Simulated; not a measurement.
The numbers below are computed, except where a source is named.
Kinetic energies: the exact non-interacting value of the Kohn-Sham orbitals and orbital-free approximations, as 100 (|E| - |E exact|)/|E exact|, negative where the magnitude is too small. Species: Rg [Rn] 5f14 6d10 7s1; Hg [Hg]; Hg2+ [Xe] 4f14 5d10. Code: a radial shooting solver on a logarithmic mesh with Libxc functionals. Model: non-relativistic Kohn-Sham, exchange-only LDA, spin-polarised, spherical densities, point nucleus. Every spin shell is full or empty, so the densities are truly spherical. Functionals are evaluated on that one density, not self-consistently.

functional            Rg       Hg     Hg2+
exact (hartree)  40057.0  18395.9  18395.1
Thomas-Fermi       -4.14    -4.62    -4.62
von Weizsacker    -68.32   -64.62   -64.62
TF + vW           +27.53   +30.76   +30.76
TF + vW/9          -0.62    -0.69    -0.69
TF + vW/5          +2.19    +2.45    +2.45
LC94               +0.04    +0.01    +0.01
APBEK              +0.05    +0.04    +0.04
revAPBEK           +0.17    +0.17    +0.17
Perdew 92          -0.62    -0.68    -0.68
Thakkar            -0.86    -0.79    -0.79
Pearson            -0.74    -0.84    -0.85
LKT               +14.07   +15.89   +15.89
PG1               +10.93   +12.38   +12.39
DePristo-Kress     -0.20    -0.21    -0.21
Ernzerhof          -0.45    -0.48    -0.48

Run times: 3 timed runs behind this needed 0.18 to 0.25 s of wall time each, on one thread (processor not recorded).
